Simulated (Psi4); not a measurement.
boron atom (B), doublet. Base run: MP2/def2-SVP run with Psi4.

Psi4 was given this input:
```
memory 2 GB

molecule {
0 2
  B     0.00000000    0.00000000    0.00000000
}

set basis def2-svp
set reference uhf

energy('mp2')
print_variables()
```

Each row names what was changed in the base input (with any setting that the change needs).

```
change                         ΔE vs base (eV)  SCF-reference <S^2>  SCF cycles                outcome
-----------------------------  ---------------  -------------------  ----------  ---------------------
base                                      0.00                0.756          10              converged
charge = 0; multiplicity = 6                 -                    -           -  stopped with an error
charge = 2; multiplicity = 2             32.37                0.750           6              converged
charge = -1; multiplicity = 1              [?]                0.000           8              converged
charge = 1; multiplicity = 3             11.93                2.000           8              converged
charge = 1; multiplicity = 1              8.21                0.000           6              converged
charge = 0; multiplicity = 4              2.73                3.750           9              converged
```

**Question.** Fill in the missing entries.

**Answer.** 
- charge = -1; multiplicity = 1, ΔE vs base (eV): 1.88

Open shells are given as the SCF converged; they aren't shown to be the lowest states, and a large step between rows can be another state.

All states are at the same geometry, so the differences are vertical. Another spin state of an ion may lie lower: the ground state of B⁻ is a triplet, which was not run here. Anions depend strongly on diffuse functions, and one that lies above the neutral species isn't bound at this level. A row whose <S^2> is well above S(S+1) is a mixture of spin states.

- charge = 0; multiplicity = 6: the run stopped without an MP2 energy. A sextet needs all five electrons unpaired, including the 1s pair.
